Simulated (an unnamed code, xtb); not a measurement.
# Isomers of C5H9ClSi in order of energy

3 gas-phase structures of C5H9ClSi, from a drawn sample of its isomers (lower ones may exist). Each was relaxed with GFN2-xTB; where two conformers were screened, the lower at r2SCAN-D4/def2-SVP is listed:

A. `Cl[Si@@H]1CC=CCC1`, a singlet
B. `[SiH3]C(Cl)=C1CCC1`, a singlet
C. `C[C@@H]1C=C(Cl)C[SiH2]1`, a singlet

**Question.** Estimate their order in r2SCAN-D4/def2-SVP energy at these geometries, lowest first.

**Answer.** Calculated order at r2SCAN-D4/def2-SVP: A (0.0), C (159.8), B (268.1) kJ/mol.

Energies above the lowest of each column, in kJ/mol; the last columns are at B3LYP-D3(BJ)/def2-SVP geometries:

```
structure  GFN2-xTB  HF/STO-3G  r2SCAN-D4/def2-SVP  B3LYP-D3(BJ)/def2-SVP  CCSD(T)/def2-SVP + ΔMP2/def2-TZVPP
        A       0.0        0.0                 0.0                    0.0                                 0.0
        C      92.8      159.0               159.8                  163.0                               161.6
        B     125.6      272.5               268.1                  265.6                               274.8
```

Every level run on A puts it lowest or level with the lowest. Flexible structures stand in one conformer each, not always the lowest. The ΔMP2 step shifts differences by up to 12.6 kJ/mol, which makes them less sure. ΔMP2 is the change of the MP2 energy from the smaller to the larger basis.

Programs: unnamed code, xtb 6.7.1.

Wall-clock times with 16 atoms in the input: unnamed code (15 runs), 0.2 to 33 s each. They ran on 4 threads of Arm Neoverse V2. The times give a sense of scale. The hosts were shared with other jobs. The unnamed code was a development build.
